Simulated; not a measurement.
(1) Predict a relaxed structure of InH2(nPr) (C₃H₉In), charge 0, singlet, at PBE0-D4/def2-SVP.

## Answers

(1) 
```xyz
13

In    1.618    1.418   -1.350
H     1.032    2.444   -2.629
H     3.160    1.779   -0.627
C     0.425   -0.257   -0.625
C    -0.448    0.104    0.578
C    -1.276   -1.069    1.088
H     1.113   -1.077   -0.360
H    -0.203   -0.621   -1.456
H    -1.129    0.935    0.320
H     0.181    0.483    1.405
H    -0.628   -1.904    1.400
H    -1.896   -0.785    1.953
H    -1.948   -1.450    0.303
```
 This is one stationary point.

In the def2 sets In takes a core potential; there is no spin–orbit coupling.

The PBE0-D4/def2-SVP relaxation behind this (13 atoms in its input) took 8 s (wall time) on 4 threads of Arm Neoverse V2. The host was shared with other jobs. The program was a development build.
